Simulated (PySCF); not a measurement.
Electrostatic solvation of a mixed set.

Computed with PySCF at PBE0/pcSseg-1, non-relativistic, each on one gas-phase PBE0-D3(BJ)/def2-SVP geometry that isn't relaxed in the solvent. The solvent is an IEF-PCM continuum (cavity from Bondi-type radii × 1.2). Only the electrostatic response of the medium enters.

Task: Order them by E(solvent) − E(gas) in chloroform (ε = 4.711), most negative first (kJ/mol).
A. `[CH2:1]=[CH:2]/[C:3](=[CH:4]/[CH3:5])[CH2:6][F:7]` with C1–C2–C3–C4 177°, C2–C3–C6–F7 61°
B. `[F:1][C:2]1=[CH:3][CH2:4][CH2:5][CH2:6][CH2:7]1` with C2–C3–C4–C5 -15°, C3–C4–C5–C6 45°, C4–C5–C6–C7 -61°, C5–C6–C7–C2 44°
C. `[CH3:1][C@@H:2]1[CH2:3][CH:4]=[CH:5][C@@H:6]1[F:7]` with C1–C2–C3–C4 -95°, C2–C3–C4–C5 -15°, C4–C5–C6–F7 139°, C1–C2–C6–C5 95°
D. `[CH2:1]=[C:2]1[CH2:3][CH2:4][C@@H:5]1[CH2:6][F:7]` with C4–C5–C6–F7 70°
E. `[CH3:1][PH+:2]1[CH2:3][CH2:4][C:5](=[O:6])[CH2:7][CH2:8]1` (charge +1) with C1–P2–C3–C4 173°, P2–C3–C4–C5 -53°, C3–C4–C5–O6 -126°, C4–C5–C7–C8 -57°
F. `[CH2:1]=[C:2]=[CH:3][CH2:4][C@H:5]([CH3:6])[F:7]` with C2–C3–C4–C5 -105°, C3–C4–C5–C6 -62°

Result: E (-206.9), A (-13.1), F (-11.7), D (-9.9), C (-8.7), B (-6.8).

| SMILES | charge | ΔE (kJ/mol) | polarisation term (kJ/mol) | HOMO shift (eV) | dipole gas (D) | dipole solvent (D) | atoms |
| --- | --- | --- | --- | --- | --- | --- | --- |
| C[PH+]1CCC(=O)CC1 | 1 | -206.9 | -214.6 | +2.88 | – | – | 20 |
| C=C/C(=C/C)CF | 0 | -13.1 | -14.5 | +0.02 | 2.27 | 2.81 | 16 |
| C=C=CC[C@H](C)F | 0 | -11.7 | -12.5 | +0.08 | 1.67 | 1.92 | 16 |
| C=C1CC[C@@H]1CF | 0 | -9.9 | -10.5 | +0.10 | 1.60 | 1.79 | 16 |
| C[C@@H]1CC=C[C@@H]1F | 0 | -8.7 | -9.6 | +0.09 | 1.96 | 2.38 | 16 |
| FC1=CCCCC1 | 0 | -6.8 | -7.5 | 0.00 | 1.85 | 2.18 | 16 |

The ion comes first with 206.9 kJ/mol, the neutral species gain 13.1 at most. The polarisation term is half the interaction of the solute with the induced surface charges. No dipole is given for ions, as it depends on the origin.

Run times: 12 timed runs behind this (PBE0/pcSseg-1 NMR shielding; inputs of 16 to 20 atoms) took 14 to 42 s of wall time each (median 17 s), on one thread of various Arm Neoverse and Intel Xeon processors (where recorded). Some hosts were shared with other jobs.
